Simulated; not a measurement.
The numbers below are computed, except where a source is named.
Species: neutral flerovium. Configuration: [Rn] 5f14 6d9 7s1 7p4 (a chosen configuration; the ground configuration is not known). Code: a radial shooting solver on a logarithmic mesh with Libxc functionals. Model: Dirac Kohn-Sham, PBE, spin-unpolarised, spherical densities, point nucleus; open shells are shared between the two j in proportion to 2j + 1.

Normalised radial functions P(r) = r R(r) (large component), r in bohr:

```
   r/bohr * 6d5/2, o 7p1/2, + 7p3/2 (the largest magnitude, 0.918, reaches the edge; | marks zero, & curves that meet)
 0.001159                             &o
 0.001609                             &o
 0.002216                             &o
 0.003051                             &o
 0.004236                             & o
 0.005833                             *+o
 0.008097                             *+o
  0.01115                             *+ o
  0.01548                             |*+o
  0.02132                             | &
  0.02936                             |o+*
  0.04075                            o|+   *
  0.05612                          o +|      *
  0.07791                          &  |      *
   0.1073                           + o *
   0.1478                        *    |+   o
   0.2051                   *         |  o+
   0.2825                         o * +
   0.3921                      o +    |          *
     0.54                          +  |  o        *
   0.7436                         *   |    +     o
    1.032      *                      |  o    +
    1.422  *              o          +|
    1.973        o *      +           |
    2.718          o+        *        |
    3.773              +    o      *  |
    5.195                    +    o   *
    7.155                         +  o*
    9.932                            +&
```

6d5/2: eigenvalue -19.949 eV, 3 radial nodes at r = 0.119, 0.299, 0.696 bohr, <r> = 1.55 bohr, 90 % of the charge inside 2.30 bohr. 7p1/2: eigenvalue -9.276 eV, 5 radial nodes at r = 0.0340, 0.105, 0.240, 0.502, 1.11 bohr, <r> = 2.51 bohr, 90 % of the charge inside 3.70 bohr. 7p3/2: eigenvalue -3.936 eV, 5 radial nodes at r = 0.0474, 0.131, 0.290, 0.605, 1.39 bohr, <r> = 3.50 bohr, 90 % of the charge inside 5.27 bohr.

The run behind this took 0.25 s (wall time) on one thread (processor not recorded).
